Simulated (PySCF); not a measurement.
H₃BiTe, singlet, at a GFN2-xTB geometry (such geometries of metal compounds can be far from the true shape) (core potentials on Bi, Te); B3LYP/def2-SVP, IEF-PCM(water) (PySCF).

A correct input:

Here is a job for PySCF.
```python
from pyscf import gto, scf, dft, solvent

mol = gto.Mole()
mol.atom = '''
    Bi   -0.60812323   -0.65467459    0.60113285
    H     0.27898746   -2.06708820   -0.02699999
    H    -1.74835244   -0.85942814   -0.75418251
    Te    0.97701623    1.05985918   -0.94994209
    H     1.13874859    2.15182967    0.28414497
'''
mol.basis = 'def2-svp'
mol.ecp = {'Bi': 'def2-svp', 'Te': 'def2-svp'}
mol.verbose = 4
mol.build()

mf = dft.RKS(mol)
mf.xc = 'b3lyp'
mf = mf.PCM()
mf.with_solvent.method = 'IEF-PCM'
mf.with_solvent.eps = 78.3553
mf.kernel()
```

It converges to -484.61667 Eh.

Edit:
```diff
 mf = mf.PCM()
-mf.with_solvent.method = 'IEF-PCM'
+mf.with_solvent.method = 'IEFPCM-SMD'
 mf.with_solvent.eps = 78.3553
```

Task: Predict the outcome of the edited job.

Result: The model's name is misspelt. The program stops before any SCF cycle: `RuntimeError: Unknown implicit solvent model: IEFPCM-SMD`.

Edit:
```diff
 mf.xc = 'b3lyp'
-mf = mf.PCM()
-mf.with_solvent.method = 'IEF-PCM'
-mf.with_solvent.eps = 78.3553
+mf.PCM()
 mf.kernel()
```

Task: What happens when this is run?

Result: mf.PCM() returns a new object, which wasn't kept. The run ends without an error, but with the wrong result: -484.61271 Eh against -484.61667 Eh for the correct input (2.49 kcal/mol).

Edit:
```diff
 mf.with_solvent.method = 'IEF-PCM'
-mf.with_solvent.eps = 78.3553
+mf.with_solvent.eps = 1.78
 mf.kernel()
```

Task: What does the program do after this edit?

Result: The optical dielectric constant of water was typed for the static one. The run ends without an error, but with the wrong result: -484.61391 Eh against -484.61667 Eh for the correct input (1.73 kcal/mol).
